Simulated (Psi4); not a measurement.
Psi4 was given this input:
```
memory 2 GB

molecule {
1 1
  C    -0.01166182   -0.08945283   -1.26513497
  C    -0.00757544   -0.00008331   -0.00740794
  H     0.04865840    0.76815996   -1.92812251
  H    -0.08426422   -1.59956011   -2.12056068
  O     0.10024135    0.07934483    1.19620992
  H    -0.67812734    0.16756814    1.79347667
}

set basis 6-311g**

energy('b3lyp')
print_variables()
```

What does this run give for the total energy, number of basis functions?


The total energy comes out as -152.8118 Eh and the number of basis functions is 72.
